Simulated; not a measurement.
The numbers below are computed, except where a source is named.
All-electron atom: Zn+ in [Ar] 3d10 4s1 (the NIST ground configuration). Code: a radial shooting solver on a logarithmic mesh with Libxc functionals. Model: Dirac Kohn-Sham, BP86, spin-unpolarised, spherical densities, point nucleus.

Normalised radial functions P(r) = r R(r) (large component), r in bohr:

r	3s1/2	3p1/2	3d5/2
0.004404	0.1577	0.0075	0.0000
0.006676	0.2201	0.0153	0.0001
0.0102	0.2965	0.0317	0.0003
0.01546	0.3717	0.0643	0.0010
0.02344	0.4154	0.1265	0.0031
0.03554	0.3693	0.2359	0.0097
0.05387	0.1609	0.4022	0.0285
0.08166	-0.2306	0.5922	0.0776
0.1238	-0.6391	0.6750	0.1899
0.1876	-0.6481	0.4220	0.4022
0.2844	0.0654	-0.2766	0.7044
0.4312	1.0546	-1.0579	0.9741
0.6536	1.3201	-1.2554	1.0207
0.9908	0.7585	-0.7935	0.8070
1.502	0.2066	-0.2712	0.4912
2.277	0.0222	-0.0433	0.2232
3.451	0.0006	-0.0023	0.0658
5.232	0.0000	0.0000	0.0095
7.931	0.0000	0.0000	0.0005

3s1/2: eigenvalue -138.99 eV, 2 radial nodes at r = 0.0652, 0.277 bohr, <r> = 0.681 bohr, 90 % of the charge inside 1.02 bohr. 3p1/2: eigenvalue -95.260 eV, 1 radial node at r = 0.247 bohr, <r> = 0.706 bohr, 90 % of the charge inside 1.09 bohr. 3d5/2: eigenvalue -19.783 eV, 0 radial nodes, <r> = 0.900 bohr, 90 % of the charge inside 1.58 bohr.

Time and hardware: the run behind this needed 0.13 s of wall time on one thread (processor not recorded).
